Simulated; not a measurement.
Species: C2H11Si3, net charge 0, doublet state. It need not be the lowest isomer of its formula. SMILES: [CH2][Si](C)([SiH3])[SiH3]
Geometry from a B3LYP-D3(BJ)/def2-TZVP optimisation:
```xyz
16

C      0.5683    -1.0277    -1.7899
Si     0.0019    -0.4458    -0.1435
C     -0.5844    -1.8836     0.9258
Si     1.7710     0.6967     0.9093
Si    -1.7323     1.1179    -0.4450
H      0.5562    -2.0719    -2.0833
H      0.9430    -0.3491    -2.5480
H      0.2226    -2.6020     1.0828
H     -0.9202    -1.5341     1.9034
H     -1.4168    -2.4049     0.4491
H      2.2708     1.7854     0.0329
H      2.8990    -0.2238     1.2030
H      1.3183     1.3004     2.1891
H     -2.1324     1.7154     0.8552
H     -1.2842     2.2128    -1.3413
H     -2.9279     0.4769    -1.0494
```
Charge 0, spin multiplicity 2.

Property: atomisation energy (electronic, to ground-state atoms), in kcal/mol. Correlated levels leave the core frozen unless marked. UHF or UKS for open shells. Spin-orbit coupling is left out. Non-relativistic. The coupled-cluster limit lacks core correlation, which all-electron functionals hold. CBS marks a two-point X^-3 extrapolation of the correlation energy; Hartree-Fock from the larger set. The bracket is a focal-point correction in the basis named.

```tsv
level	program	atomisation energy (kcal/mol)
BLYP-D3(BJ)/def2-TZVPD	unnamed code + dftd3	1236.8
B97M-V/def2-TZVPD	unnamed code	1255.0
HSE06/def2-TZVPD	unnamed code	1237.8
RPA@PBE/cc-pV(Q+d)Z	unnamed code	1187.4
MP2/cc-pV(D+d)Z	unnamed code	1149.4
SCS-MP2/cc-pV(T+d)Z	unnamed code	1219.6
```

Estimate the value at RI-MP2/CBS(cc-pV(T+d)Z,cc-pV(Q+d)Z)+[CCSD(T)-MP2]/cc-pV(T+d)Z as computed with an electronic-structure code.

1249.3 kcal/mol
